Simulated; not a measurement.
## Ligand exchange: GeH2(CH3)Br + C2H2FI → GeH2(CH3)I + C2H2BrF

Species: GeH2(CH3)Br, singlet; C2H2FI `C=C(F)I`, singlet; GeH2(CH3)I, singlet; C2H2BrF `C=C(F)Br`, singlet. The partners trade Br for I: Ge–Br and C–I bonds give way to Ge–I and C–Br.

Shapes, held fixed at every level: PBE0-D4/def2-TZVP. Programs: an electronic-structure code. Electronic energies: no zero-point or thermal term.

Q: Estimate ΔE of this reaction.

A: The highest level, CCSD(T)/def2-TZVPP, gives ΔE = +4.6 kJ/mol; the levels span -4.2 to +4.6. They disagree on the sign: 5 of 8 are positive. The column of differences is taken from that level and isn't an error. No measured value is set beside it here. For atoms past krypton def2 sets carry core potentials with scalar relativity. Relativity is left out for Br, Ge unless named. Correlated rows may include outer-core shells of Br, Ge, I, which these sets cover unevenly. Core time is wall time times threads, on shared x86 and Arm servers, and rough.

```
                level                    kind  ΔE (kJ/mol)  less CCSD(T)/def2-TZVPP core time (sum over the molecules)
          HF/def2-SVP            Hartree–Fock         -4.2                     -8.8                                  –
     SPW92/def2-TZVPP                     LDA         -2.3                     -6.9                               13 s
    PBE-D4/def2-TZVPP                     GGA         +0.7                     -3.9                               23 s
  BHLYP-D4/def2-TZVPP           global hybrid         +2.0                     -2.6                               33 s
r2SCAN0-D4/def2-TZVPP           global hybrid         -0.1                     -4.7                               49 s
   wB97X-V/def2-TZVPP  range-separated hybrid         +2.2                     -2.4                               75 s
       MP2/def2-TZVPP     perturbation theory         +2.6                     -2.0                                  –
   CCSD(T)/def2-TZVPP   coupled cluster or CI         +4.6                      0.0                             11 min
```

Timing: 24 timed runs behind this (inputs of 6 to 8 atoms) needed 0.85 to 85 s of wall time each (median 4.1 s), on 2 to 4 threads of Arm Neoverse V2 or Intel Xeon 6975P-C (where recorded), plus one NVIDIA H100 GPU for one of the runs. Of these: PBE-D4/def2-TZVPP single point (3 runs), 1 to 3.5 s each on 2 to 4 threads; PBE0-D4/def2-TZVP vibrational analysis (3 runs), 53 to 85 s each on 2 to 4 threads. Launch command of the longest: `dft run in.yaml --threads 4 --pin off --events-out ev --progress --plain --max-ram 10444MiB`. This isn't a like-for-like benchmark. Some hosts and some GPUs were shared, so the times are rough. The program was a development build.
